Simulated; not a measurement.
Results of a calculation; reference values are marked as such.
Trend from Tl3+ to U3+: ionisation energy by Delta-SCF between NIST ground configurations, and size. Level of theory: Dirac Kohn-Sham, LDA (Slater exchange, Perdew-Wang correlation), spin-unpolarised, spherical densities, finite nucleus; open shells fill j = l - 1/2 first; Fermi nuclear charge, rms radius of each element as measured or else 0.836 A^(1/3) + 0.57 fm (a radial shooting solver on a logarithmic mesh with Libxc functionals).

| species | configuration | configuration of the ion | IE (eV) | NIST (eV) | kind | -e(HOMO) (eV) | outermost | <r> outermost (bohr) |
|---|---|---|---|---|---|---|---|---|
| Tl3+ | [Xe] 4f14 5d10 | [Xe] 4f14 5d9 | 51.067 | 51.14 | exp. | 43.660 (5d5/2) | 5d5/2 | 1.36 |
| Pb3+ | [Xe] 4f14 5d10 6s1 | [Xe] 4f14 5d10 | 43.159 | 42.333 | exp. | 37.940 (6s1/2) | 6s1/2 | 2.09 |
| Bi3+ | [Hg] | [Xe] 4f14 5d10 6s1 | 45.876 | 45.4 | exp. | 40.428 (6s1/2) | 6s1/2 | 2.01 |
| Po3+ | [Hg] 6p1 | [Hg] | 37.767 | 36 | theory | 32.781 (6p1/2) | 6p1/2 | 2.20 |
| At3+ | [Hg] 6p2 | [Hg] 6p1 | 40.338 | 39.650 | semi-emp. | 35.138 (6p1/2) | 6p1/2 | 2.11 |
| Rn3+ | [Hg] 6p3 | [Hg] 6p2 | 38.056 | 37 | theory | 33.136 (6p3/2) | 6p3/2 | 2.23 |
| Fr3+ | [Hg] 6p4 | [Hg] 6p3 | 40.401 | 39 | theory | 35.293 (6p3/2) | 6p3/2 | 2.14 |
| Ra3+ | [Hg] 6p5 | [Hg] 6p4 | 42.709 | 41 | theory | 37.421 (6p3/2) | 6p3/2 | 2.06 |
| Ac3+ | [Rn] | [Hg] 6p5 | 44.993 | 45 | semi-emp. | 39.533 (6p3/2) | 6p3/2 | 1.98 |
| Th3+ | [Rn] 5f1 | [Rn] | 29.665 | 28.65 | exp. | 23.074 (5f5/2) | 6p3/2 | 1.93 |
| Pa3+ | [Rn] 5f2 | [Rn] 5f1 | 31.415 | 30.9 | semi-emp. | 24.647 (5f5/2) | 6p3/2 | 1.89 |
| U3+ | [Rn] 5f3 | [Rn] 5f2 | 33.041 | 37 | exp. | 26.095 (5f5/2) | 6p3/2 | 1.85 |

Reference values: NIST Atomic Spectra Database (exp. = measured, semi-emp. = semi-empirical, theory = theoretical value adopted there). Spin polarisation and multiplet splitting are left out, so open shells lie too high by an amount that depends on their filling.

Beside tabulated values, note that spin-unpolarised runs miss the spin-polarisation part of the exchange energy of open shells.

Cost: 24 timed runs behind this took 0.2 to 0.25 s of wall time each (median 0.22 s), on one thread (processor not recorded).
